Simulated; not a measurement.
Reaction (ligand exchange at a Ga–C bond): `N#[C][GaH][OH]` + H–F → `[OH][GaH][F]` + `C#N`

Program: an electronic-structure code. Geometries: PBE0-D4/def2-TZVP. ΔE: electronic, gas phase. CBS: MP2 limit from def2 TZ/QZ plus the TZ coupled-cluster correction, frozen cores. This one scheme is used for every species. Functionals use def2-TZVPP. For Ga outer-core shells are correlated without core-valence functions, which leaves a few kJ/mol of doubt a bond. Scalar relativity is left out up to krypton. One conformer a species, not always the lowest.

`N#[C][GaH][OH]`:

```xyz
6

N    -2.311   -0.912   -1.281
C    -1.409   -0.547   -0.662
Ga    0.052    0.051    0.456
O     1.470    0.485   -0.510
H    -0.026    0.134    1.999
H     2.224    0.790   -0.001
```

H–F:

```xyz
2

F     0.434    0.115   -0.098
H    -0.434   -0.115    0.098
```

`[OH][GaH][F]`:

Cartesian coordinates in Å:
```
O -0.151 1.279 -0.217
Ga -0.041 -0.475 0.004
F -1.280 -1.304 -0.906
H 0.509 1.782 0.263
H 0.963 -1.282 0.856
```

`C#N`:

Cartesian coordinates in Å:
```
C 0.007 -0.001 -0.025
N -0.295 0.055 1.079
H 0.288 -0.054 -1.054
```

```tsv
level	ΔE (eV)
PBE	-0.50
r2SCANh	-0.52
BHLYP	-0.54
HF/CBS(def2)	-0.57
```

What does CCSD(T)/CBS give? (Estimate.)

The program gave: -0.41 eV. The listed levels differ from it by -0.09, -0.11, -0.13, -0.16 eV.

Largest T1 diagnostic among the species: 0.015.

At CCSD(T), def2-SVP lies −0.19 eV from the extrapolated value and def2-TZVPP −0.01 eV. From PBE to PBE0 (25 % exact exchange), in def2-TZVPP and without D4, ΔE moves by +0.04 eV. In def2-TZVPP, CCSD(T) changes the Hartree–Fock value by +0.12 eV (the triples alone add +0.01 eV) and MP2 changes it by +0.13 eV.

CCSD(T)/CBS has its own doubt, a few kJ/mol and more with outer-core shells, so smaller differences from it don't rank the levels.

Wall-clock times of runs on species here (2 to 6 atoms): PBE0-D4/def2-TZVPP single point (4 runs), 0.15 to 3.9 s each; CCSD(T)/def2-SVP single point (4 runs), 0.15 to 7.5 s each; PBE0-D4/def2-TZVP relaxation (4 runs), 0.76 to 61 s each; CCSD(T)/def2-TZVPP single point (4 runs), 0.25 to 74 s each; PBE0-D4/def2-TZVP vibrational analysis (4 runs), 1.2 s to 2.4 min each. They ran on 2 threads of AMD EPYC 7R43 (where recorded). Some hosts were shared, so the times are rough. The program was a development build.
